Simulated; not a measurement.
Results at the PBE0-D4/def2-TZVP geometry: size of the dipole moment (ωB97M-V/def2-TZVPP) 1.37 D; size of the dipole moment (B3LYP/def2-TZVPP) 1.34 D; LUMO energy (B3LYP/def2-TZVPP) -0.82 eV.

Which molecule gave them?
A. `[SiH3][SiH]1CO[SiH2]1`
B. `O=C[SiH2][SiH2][SiH3]`
C. `[ZnH][C]1=C[SiH2]1`
D. `[Br][Al]1[CH2][CH2]1`

A. The others give `[ZnH][C]1=C[SiH2]1`: 0.47, 0.41, -1.44; `[Br][Al]1[CH2][CH2]1`: 0.12, 0.18, -1.34; `O=C[SiH2][SiH2][SiH3]`: 1.84, 1.82, -2.01.

B3LYP here is the variant with VWN-RPA as its local correlation; programs differ in this.

Wall-clock time of a run on species here: PBE0-D4/def2-TZVP vibrational analysis, 2.8 min. It ran on 2 threads of Arm Neoverse V1. Shared host; development build.
